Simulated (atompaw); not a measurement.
## What one change does to a pseudopotential (plutonium (Pu), PAW (atompaw))

Pu (Z = 94), PAW, made with atompaw 4.2.0.5 (PBEsol, scalar-relativistic). Core [Xe] 4f14 5d10, reference 5f6 6s2 6p6 6d0 7s2 7p0. Waves: 6s (bound); 7s (bound); 6p (bound); 7p (bound, empty); 6d (bound, empty); 6d channel at 1.3 Ry; 5f (bound); 5f channel at 0.55 Ry. Local part: bessel scheme, radius 2.20 bohr. Core correction: smooth core density matched at 1.80 bohr. Augmentation charge: besselshape compensation charge, radius 2.70 bohr; PAW radius 3.00 bohr; waves and projectors: bloechl.

Change: all radii scaled by about 1.19 (s 1.84, p 3.26, d 3.56, f 1.42 bohr); local potential bessel scheme, radius 2.62 bohr; augmentation besselshape compensation charge, radius 3.20 bohr; PAW radius 3.56 bohr; waves and projectors: bloechl; core correction smooth core density matched at 2.14 bohr.

Cutoffs: the cutoffs (Ry, on a coarse ladder) from which the occupation-weighted sum of valence levels, in a spherical-Bessel basis at the reference potential, stays within 10 and 1 mRy of its value at 400 Ry; they do not see the model core or the augmentation charge, which bear on the density cutoff.

Q: What does the change do?

A: The potential gets softer (25 Ry and 35 Ry → 18 Ry and 25 Ry); neither file shows a bound ghost. A larger radius leaves more room for a smooth pseudo-wave, so fewer plane waves are needed.

```tsv
quantity	base	changed
cutoff, loose	25 Ry	18 Ry
cutoff, tight	35 Ry	25 Ry
loose cutoff by channel (10 mRy a level)	s 10 Ry, p 12 Ry, f 21 Ry	s 10 Ry, p 10 Ry, f 15 Ry
bound ghosts	none	none
lowest overlap eigenvalue by channel	s 0.42, p 0.59, d 0.80, f 1.00	s 0.53, p 0.63, d 0.86, f 0.91
```

 The cutoffs see the waves, projectors and local potential, not the compensation charge or the core.

Time and hardware: two timed runs behind this took 22 s of wall time each, on one thread (processor not recorded).
